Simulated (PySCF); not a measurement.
**Unknown compound**

Molecular formula: C₅H₈O₂. Simulated spectra:

¹H NMR (500 MHz, computed): δ 3.54 (s, 3H), 1.55 (tt, J = 9.1, 5.2 Hz, 1H), 1.05 (m, 2H), 0.75 (m, 2H).

¹³C{¹H} NMR (computed): δ 181.6 (C), 53.6 (CH3), 14.4 (CH), 11.2 (CH2).

- shielding tensors at B97-2/pcSseg-2 (GIAO)
- structure optimised with PBE0-D3(BJ)/def2-SVP
- J: B3LYP/pcJ-1 (without the spin–dipole term)
- program: PySCF
- a single conformation, non-relativistic Hamiltonian, gas phase, rapidly exchanging positions averaged

Scale: ¹H and ¹³C vs TMS (reference shieldings calculated alike).

Deduce the structure.

Answers


- Rings plus π bonds: 2 (1 ring in the answer).
- 4 carbon signals for 5 carbons: some carbons are equivalent by symmetry or fast rotation.
- Carbon types of the structure: 1 × C, 1 × CH, 2 × CH2, 1 × CH3, which accounts for all hydrogens.
- δC 181.6: ester carbonyl carbon; lone-pair donation from the attached heteroatom keeps it upfield of a ketone carbonyl.
- δC 53.6: methyl carbon bonded to O; deshielded by the electronegative neighbour.
- δC 14.4, 11.2: three-membered-ring carbon; carbons of three-membered rings are unusually shielded.
- δH 3.54: hydrogen on a methyl carbon bonded to O; its carbon carries O, which withdraws density.
- δH 1.55, 1.05, 0.75: hydrogen on a three-membered-ring carbon; cyclopropane-type protons are shielded by the ring.

The compound is SMILES COC(=O)C1CC1.

The data come from this structure; uniqueness wasn't tested.

Multiplet labels drop couplings under 1 Hz and merge nearly equal ones. Couplings among chemically equivalent protons are left out too, so labels in AA′BB′ or AA′XX′ sets are apparent multiplicities. Unscaled 3J(H,H) at this level run about 10 % above measured values. Shifts are as computed. Against solution values, carbons near 30 ppm lie about +4 ppm off and those near 130 ppm about +7 ppm. Of 1211 compounds with measured shifts, 218 miss one by over three times the rms of a fit or turn the order of signals round; such compounds aren't used in these exercises.

Wall times with 15 atoms in the input: B3LYP/pcJ-1 indirect spin-spin coupling, 46 s; B97-2/pcSseg-2 NMR shielding, 65 s. They ran on one thread (processor not recorded). This isn't a like-for-like benchmark.
